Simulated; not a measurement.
Consider the redistribution: `C[CH2][GaH][SeH]` + `C[SiH2][CH2][AlH2]` → `[AlH2][CH2][SiH2][SeH]` + `C[CH2][GaH][CH3]`.

Isolated molecules relaxed with PBE0-D4/def2-TZVP; ΔE leaves out vibrations. CCSD(T)/CBS is the MP2 limit (def2-TZVPP, def2-QZVPP) plus CCSD(T) − MP2 in def2-TZVPP, frozen cores. Functionals use def2-TZVPP. B3LYP here is the variant with VWN-RPA as its local correlation; programs differ in this. For Ga, Se outer-core shells are correlated without core-valence functions, which leaves a few kJ/mol of doubt a bond. Scalar relativity is left out up to krypton. One conformer a species, not always the lowest. Close contacts that the SMILES don't draw, and that count in the energies: Se···Al 2.70 Å in `[AlH2][CH2][SiH2][SeH]`.

CCSD(T)/CBS gives +7.2 kcal/mol.

(1) Another level gave +6.2 kcal/mol. Which?
A. B3LYP/def2-TZVPP
B. PBE-D4/def2-TZVPP
C. CCSD/def2-TZVPP
D. ωB97X-V/def2-TZVPP

Largest T1 diagnostic among the species: 0.011.

## Answers

(1) B. PBE-D4 6.2, ωB97X-V 7.7, CCSD/def2-TZVPP 8.7, B3LYP 10.5 kcal/mol.

In def2-TZVPP, CCSD(T) changes the Hartree–Fock value by −5.8 kcal/mol (the triples alone add −0.7 kcal/mol) and MP2 changes it by −6.6 kcal/mol. The D4 term adds −1.0 kcal/mol with B3LYP and −0.5 kcal/mol with PBE0; it sums over pairs of atoms, weighted by their polarisabilities, and B3LYP, whose exchange is more repulsive, gets the larger term.

CCSD(T)/CBS has its own doubt, a few kJ/mol and more with outer-core shells, so smaller differences from it don't rank the levels.

Wall times of runs on species here (11 to 13 atoms): PBE-D4/def2-TZVPP single point (4 runs), 2.2 to 3 s each; wB97X-V/def2-TZVPP single point (4 runs), 5.5 to 9.5 s each; PBE0-D4/def2-TZVP relaxation (4 runs), 28 to 69 s each; PBE0-D4/def2-TZVP vibrational analysis (2 runs), 2.6 to 3.2 min each. They ran on 4 threads of various AMD EPYC, Arm Neoverse and Intel Xeon processors (where recorded). Some hosts were shared, so the times are rough. The program was a development build.
